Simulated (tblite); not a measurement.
Compound: C2H12AlNSSi.
Bonds: C1–S2, S2–C3, S2–Al4, Al4–N5, N5–Si6. Hydrogens: H7, H8, H9 on C1; H10, H11, H12 on C3; H13, H14 on Al4; H15 on N5; H16, H17, H18 on Si6.

Computed with GFN2-xTB (tblite), gas phase: L-BFGS steps from a force-field or distance-geometry start until the largest atomic force falls under 0.01 eV/Å.

Step 203: E = -528.7937 eV
```
atom  x, y, z in Å  |  force x, y, z in eV/Å
C1     -0.8441    1.5559   -0.6323    0.015  -0.033  -0.054
S2     -1.0297    0.2124    0.5645   -0.018  -0.030   0.017
C3     -2.6437   -0.4434    0.0570   -0.015  -0.044   0.020
Al4     0.1522   -1.4200   -0.8586   -0.024  -0.009  -0.005
N5      1.8326   -0.7497   -0.7320    0.052   0.038  -0.010
Si6     2.8896    0.2792    0.1933   -0.019   0.033   0.075
H7     -1.7020    2.2162   -0.5506    0.008   0.015  -0.032
H8      0.0664    2.0861   -0.3744    0.007   0.011   0.031
H9     -0.7522    1.1408   -1.6373   -0.031   0.034   0.025
H10    -3.3612    0.3683   -0.0181    0.047   0.017  -0.017
H11    -2.5515   -0.9767   -0.8905    0.011   0.039   0.006
H12    -2.9583   -1.1337    0.8328    0.005  -0.025   0.024
H13    -0.6132   -1.0696   -2.1880    0.007   0.001   0.006
H14    -0.3693   -2.6754   -0.0974    0.028   0.031  -0.006
H15     2.3462   -1.1123   -1.5324   -0.020  -0.014   0.041
H16     2.3417    0.4047    1.5543    0.023  -0.023  -0.154
H17     2.9448    1.6218   -0.4274    0.015  -0.063   0.029
H18     4.2432   -0.2981    0.1956   -0.092   0.022   0.004
```

Step 204: E = -528.7951 eV
```
atom  x, y, z in Å  |  force x, y, z in eV/Å
C1     -0.8439    1.5643   -0.6306    0.018  -0.037  -0.059
S2     -1.0313    0.2190    0.5638    0.021  -0.023   0.034
C3     -2.6385   -0.4489    0.0557    0.035  -0.014  -0.020
Al4     0.1483   -1.4160   -0.8591   -0.056  -0.006   0.002
N5      1.8294   -0.7527   -0.7349    0.037   0.000  -0.038
Si6     2.8816    0.2795    0.1872   -0.007   0.000   0.080
H7     -1.7017    2.2270   -0.5574    0.030  -0.014  -0.022
H8      0.0662    2.0900   -0.3640    0.010   0.042   0.034
H9     -0.7399    1.1504   -1.6345   -0.048   0.028   0.010
H10    -3.3562    0.3615   -0.0224    0.000  -0.002   0.001
H11    -2.5401   -0.9823   -0.8901    0.007   0.033  -0.035
H12    -2.9414   -1.1443    0.8290   -0.050  -0.027   0.073
H13    -0.6167   -1.0666   -2.1889    0.007  -0.003   0.008
H14    -0.3759   -2.6621   -0.0852    0.025   0.017  -0.016
H15     2.3471   -1.1371   -1.5219   -0.009  -0.005   0.030
H16     2.3415    0.3914    1.5462   -0.020  -0.004  -0.054
H17     2.9284    1.6208   -0.4215    0.013   0.030  -0.022
H18     4.2343   -0.2876    0.1873   -0.014  -0.014  -0.006
```

Task: Estimate the geometry and energy of step 205. (The exact step hangs on the optimiser's Hessian estimate; all steps are aligned on step 204, rigid shifts and turns removed.)

Result: E = -528.7964 eV, largest force 0.061 eV/Å
```
atom  x, y, z in Å  |  force x, y, z in eV/Å
C1     -0.8405    1.5609   -0.6241    0.013  -0.029  -0.015
S2     -1.0339    0.2132    0.5688    0.005   0.007   0.011
C3     -2.6407   -0.4517    0.0522    0.036  -0.016  -0.001
Al4     0.1472   -1.4145   -0.8558   -0.041  -0.004  -0.003
N5      1.8279   -0.7487   -0.7363    0.027   0.026   0.000
Si6     2.8838    0.2823    0.1851   -0.022   0.028   0.022
H7     -1.6987    2.2232   -0.5544    0.016  -0.009  -0.012
H8      0.0674    2.0890   -0.3524    0.000   0.019   0.023
H9     -0.7355    1.1486   -1.6277   -0.027   0.017  -0.007
H10    -3.3560    0.3607   -0.0301    0.006  -0.010   0.010
H11    -2.5381   -0.9829   -0.8947    0.005   0.026  -0.018
H12    -2.9493   -1.1472    0.8248   -0.040  -0.004   0.037
H13    -0.6221   -1.0651   -2.1826    0.009  -0.004  -0.003
H14    -0.3722   -2.6610   -0.0823    0.021   0.003  -0.010
H15     2.3407   -1.1313   -1.5264    0.012  -0.011   0.013
H16     2.3326    0.4079    1.5386   -0.014  -0.001  -0.059
H17     2.9471    1.6201   -0.4392    0.008  -0.028   0.012
H18     4.2313   -0.2971    0.1954   -0.015  -0.010   0.001
```

The energy changes by -0.0013 eV. The first-order estimate −F·Δx gives -0.0017 eV and the mean of the old and new forces, exact on a quadratic surface, -0.0013 eV. The step makes an angle of 80° with the force vector and moves no atom by more than 0.026 Å.

The cost below is that of the whole relaxation. The run took 3.6 s wall on one thread of an Arm Neoverse N1, on a shared host.
